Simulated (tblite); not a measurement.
Species: C5H6BrFSi.
Numbering: `[CH:1]#[C:2][SiH2:3][C@@H:4]1[CH2:5][C@:6]1([F:7])[Br:8]` (hydrogens: H9 on C1; H10, H11 on Si3; H12 on C4; H13, H14 on C5)

Computed with GFN2-xTB (tblite), gas phase: L-BFGS steps from a force-field or distance-geometry start until the largest atomic force falls under 0.01 eV/Å.

Geometry at step 9:
```
atom  x, y, z in Å
C1      3.2069   -1.3777   -0.4424
C2      2.0113   -1.2408   -0.4996
Si3     0.1616   -1.1447   -0.6124
C4     -0.3187    0.6541   -0.2364
C5     -0.6710    1.1012    1.1670
C6     -1.7025    1.0711    0.0995
F7     -2.1615    2.2482   -0.3855
Br8    -3.1928   -0.1523    0.2148
H9      4.2532   -1.4835   -0.3873
H10    -0.4265   -2.0164    0.4103
H11    -0.2721   -1.4693   -1.9771
H12     0.1984    1.4021   -0.8293
H13    -0.7476    0.3417    1.9312
H14    -0.3395    2.0659    1.5251
```

Q: What forces act on the atoms?

A: 
| atom | Fx (eV/Å) | Fy (eV/Å) | Fz (eV/Å) |
| --- | --- | --- | --- |
| C1 | -0.244 | 0.040 | -0.006 |
| C2 | 0.061 | -0.010 | 0.006 |
| Si3 | 0.022 | -0.042 | 0.004 |
| C4 | 0.073 | -0.009 | -0.067 |
| C5 | -0.062 | -0.043 | 0.033 |
| C6 | -0.033 | -0.011 | 0.079 |
| F7 | 0.006 | 0.138 | -0.074 |
| Br8 | 0.044 | -0.120 | -0.043 |
| H9 | -0.026 | 0.018 | -0.002 |
| H10 | 0.022 | 0.023 | -0.031 |
| H11 | 0.008 | 0.024 | 0.064 |
| H12 | 0.045 | -0.012 | -0.004 |
| H13 | 0.072 | 0.028 | 0.056 |
| H14 | 0.012 | -0.026 | -0.016 |

The largest, 0.25 eV/Å, acts on C1; the rms over all components is 0.061 eV/Å. The forces sum to zero within rounding, as they must for an isolated molecule in no field.

Q: Give the force on C1 in Eh/bohr and in nN.

A: 0.247 eV/Å ÷ 51.422 = 0.00481 Eh/bohr, and 0.247 eV/Å × 1.602 = 0.40 nN.

Q: How far is this geometry from the end of the optimisation?

A: 0.022 eV above it, and 0.199 Å rms away after alignment. The bonds farthest from their final lengths, with half the difference of the two atoms' forces along the bond (positive lengthens):

| bond | now (Å) | final (Å) | force along bond (eV/Å) |
| --- | --- | --- | --- |
| C2–Si3 | 1.856 | 1.848 | +0.02 |
| Si3–H11 | 1.468 | 1.464 | -0.03 |
| C1≡C2 | 1.205 | 1.202 | -0.15 |
| Si3–H10 | 1.467 | 1.465 | -0.03 |
| C6–F7 | 1.353 | 1.356 | +0.09 |
| Si3–C4 | 1.899 | 1.897 | 0.00 |

The angle farthest from its final value is Si3–C4–C6, 123.1° against 119.9°.

The cost below is that of the whole relaxation. The run took 2.8 s of wall time on Intel Xeon at 2.50 GHz, one thread, no GPU, shared host with 64 logical CPUs at a one-minute load of 64.
